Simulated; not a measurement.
Input:
A basis named .json is the Basis Set Exchange file of that set.

Input:
```yaml
crystal:
  periodic: [false, false, false]
  atoms:
    - {symbol: F, position_ang: [-1.18261059, -0.45587354, 0.19349076]}
    - {symbol: S, position_ang: [-0.00851766, 0.42106893, -0.24933404]}
    - {symbol: F, position_ang: [1.19770611, -0.43039347, 0.15520534]}
    - {symbol: H, position_ang: [0.00042284, 1.23930015, 0.85107977]}
basis:
  gaussian:
    orbitals: aug-cc-pV_T+d_Z.json
    fitting: {mean_field: def2-universal-jkfit, correlation: aug-cc-pVTZ-RIFIT.json}
total_charge: 1
magnetization: {spin_polarized: true, initial_magnetization: 2}
correlation: {method: mp2, electrons: outside_noble_gas}
```

Problem. Predict the final energy.

Solution. -597.19368 Eh (RI-MP2/aug-cc-pV(T+d)Z). The basis has 170 functions.

This state (charge 1, triplet) is run at the relaxed geometry of the species with charge 1 and multiplicity 1, and is a spin state other than that species' own.
